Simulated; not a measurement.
Reactions of `CCOCCCl`.

Calculated with an electronic-structure code (gas phase, PBE0-D4/def2-TZVP geometries, no zero-point term in ΔE). CCSD(T)/CBS adds triple-zeta CCSD(T) − MP2 to the extrapolated MP2 energy (def2 sets, frozen cores). This one scheme is used for every species, atoms too. DFT in def2-TZVPP. Open shells (•) are unrestricted, without spin–orbit coupling. Spin–orbit coupling would lower the free atoms: a little for Cl. Each species was taken in one conformer, which may not be the lowest.

```json
{"reaction": "`CCOCCCl` + CH₄ → `CCCOCC` + HCl", "B2PLYP (eV)": "-0.08"}
{"reaction": "`CCOCCCl` + CH₃OH → `OCCCCl` + `CCO`", "B2PLYP (eV)": "-0.43"}
{"reaction": "`CCOCCCl` + `N[SiH2][SiH3]` → `CN[SiH2][SiH3]` + `COCCCl`", "B2PLYP (eV)": "0.55"}
{"reaction": "`CCOCCCl` + H₂ → `COCCCl` + CH₄", "B2PLYP (eV)": "-0.63"}
{"reaction": "`CCOCCCl` → `[CH2]COCC`• + Cl•", "B2PLYP (eV)": "3.70"}
```

(1) Give the CCSD(T)/CBS values in the same order. (Best estimate.)

Largest T1 diagnostic: 0.012, for `CN[SiH2][SiH3]`.

Answers

(1) Computed: -0.12, -0.47, 0.57, -0.56, 3.89 eV.

Wall-clock times of runs on species here: PBE0-D4/def2-TZVP vibrational analysis (7 runs), 0.15 s to 2.4 min each. They ran on 2 to 4 threads of AMD EPYC 7R13 (where recorded), plus one NVIDIA H100 GPU for one of the runs. Some shared hosts and GPUs; development build.
